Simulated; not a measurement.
A set of 12 reactions (redistribution), with CCSD(T)/CBS values in kJ/mol:

```
                                                                                                                                 reaction     ΔE
                                            `N[Si](F)(F)Cl` + `[NH2][Zr]([NH2])([F])[I]` → `F[Si](F)(Cl)I` + `[NH2][Zr]([NH2])([NH2])[F]`  103.8
                                       `[NH2][Ti]([NH2])([OH])[OH]` + `O[SiH2]OC[SiH3]` → `[NH2][Ti]([OH])([OH])[OH]` + `N[SiH2]OC[SiH3]`  -15.3
                                                                    `[NH2][GaH][SeH]` + `CC[SiH2]P` → `C[CH2][GaH][NH2]` + `P[SiH2][SeH]`   51.7
                                                                            `C[Si](C)(F)I` + `C=C[SiH2]N` → `C[Si](C)(N)F` + `C=C[SiH2]I`  -17.0
                                                                  `CS[SiH2]O[SiH3]` + `C[Si](C)(N)N` → `C[Si](N)(N)[SiH3]` + `CO[SiH2]SC`  212.6
                                                         `C[CH]([SiH3])[AlH][AlH2]` + `BO[SiH2]C` → `C[SiH2][AlH][AlH2]` + `BOC(C)[SiH3]`  178.0
                                                `[OH][GeH2][SiH](O)O` + `F[SiH2]CC[SiH3]` → `[OH][GeH2][CH2][SiH3]` + `O[SiH](O)C[SiH2]F`  -82.0
                                                          `NB(F)[SiH3]` + `[OH][GeH]([OH])[CH2]F` → `NB([SiH3])CF` + `[OH][GeH]([OH])[F]`   15.1
`CC1=CC(C(F)(F)F)=[O+][Ti-]([F])([Cl])([Cl])[O]1` + `[NH2][Mg][OH]` → `CC1=CC(C(F)(F)F)=[O+][Ti-]([OH])([F])([Cl])[O]1` + `[NH2][Mg][Cl]`  -72.2
                                                                  `C[Si](C)(F)I` + `O[SiH](F)[AlH2]` → `C[Si](C)(F)[AlH2]` + `O[SiH](F)I`   13.0
                                                          `P[SiH2]CCl` + `C[CH2][Al]([CH3])[OH]` → `CC[SiH2]P` + `[CH3][Al]([OH])[CH2]Cl`  -15.7
                                                                              `B[SiH2]B(C)[SiH3]` + `OBCl` → `CB([SiH3])Cl` + `B[SiH2]BO`    9.5
```

Calculated with an electronic-structure code (gas phase, PBE0-D4/def2-TZVP geometries, no zero-point term in ΔE). CCSD(T)/CBS is the MP2 limit (def2-TZVPP, def2-QZVPP) plus CCSD(T) − MP2 in def2-TZVPP, frozen cores. This one scheme is used for every species. Functionals use def2-TZVPP. B3LYP here is the variant with VWN-RPA as its local correlation; programs differ in this. def2 core potentials past Kr. For Ga, Ge, I, Mg, Se, Ti, Zr outer-core shells are correlated without core-valence functions, which leaves a few kJ/mol of doubt a bond. Scalar relativity is left out up to krypton. Each species was taken in one conformer, which may not be the lowest. Close contacts that the SMILES don't draw, and that count in the energies: Cl···Al 2.60 Å in `[CH3][Al]([OH])[CH2]Cl`.

(1) Give the mean, mean absolute and largest difference (level minus CCSD(T)/CBS, kJ/mol) for: PBE-D4, r2SCAN-D4, B3LYP-D4, ωB97M-V, PBE0, B3LYP, HF/def2-TZVPP, SCS-MP2/def2-TZVPP, CCSD/def2-TZVPP, CCSD(T)/def2-TZVPP, SCS-MP2/def2-QZVPP, HF/CBS(def2), MP2/CBS(def2), CCSD/CBS(def2). (Estimate.)

The largest T1 diagnostic in the set is 0.024, for `[NH2][Ti]([NH2])([OH])[OH]` (customary mark 0.02).

CCSD(T)/CBS is a level of theory with its own doubt, and the functionals carry their triple-zeta basis error, so these figures describe this set and don't rank the functionals.

Answers

(1) Computed: 
| level | mean | mean absolute | largest |
| --- | --- | --- | --- |
| PBE-D4 | -4.8 | 9.4 | -33.8 |
| r2SCAN-D4 | -1.4 | 4.3 | -9.7 |
| B3LYP-D4 | -0.3 | 3.9 | 11.8 |
| ωB97M-V | -0.3 | 2.1 | -6.9 |
| PBE0 | -3.2 | 6.5 | -22.5 |
| B3LYP | -1.1 | 5.4 | 13.3 |
| HF/def2-TZVPP | 2.2 | 8.3 | 27.1 |
| SCS-MP2/def2-TZVPP | 1.4 | 3.3 | 9.0 |
| CCSD/def2-TZVPP | -0.3 | 2.9 | -10.8 |
| CCSD(T)/def2-TZVPP | -0.5 | 2.6 | 6.9 |
| SCS-MP2/def2-QZVPP | 1.8 | 3.2 | 12.1 |
| HF/CBS(def2) | 2.5 | 8.5 | 26.5 |
| MP2/CBS(def2) | 2.9 | 4.6 | 18.1 |
| CCSD/CBS(def2) | 0.2 | 1.4 | -6.1 |

Wall-clock times of runs on species here (5 to 19 atoms): PBE-D4/def2-TZVPP single point (46 runs), 0.6 to 14 s each on 2 to 11 threads, plus one NVIDIA H100 GPU for 5 of the runs; B3LYP-D4/def2-TZVPP single point (46 runs), 0.75 to 19 s each on 2 to 11 threads, plus one NVIDIA H100 GPU for 5 of the runs; B97M-V/def2-TZVPP single point (32 runs), 1.8 to 28 s each on 2 to 11 threads, plus one NVIDIA H100 GPU for 3 of the runs; MP2/def2-QZVPP single point (43 runs), 2.5 to 53 s each on 2 to 11 threads, plus one NVIDIA H100 GPU for 8 of the runs; CCSD(T)/def2-QZVPP single point (3 runs), 27 s to 4.8 min each on 2 threads, plus one NVIDIA H100 GPU for 2 of the runs; PBE0-D4/def2-TZVP vibrational analysis (28 runs), 16 s to 7.9 min each on 2 to 4 threads, plus one NVIDIA H100 GPU for one of the runs. They ran on various AMD EPYC, Arm Neoverse and Intel Xeon processors (where recorded). Some hosts and some GPUs were shared, and the program was a development build.
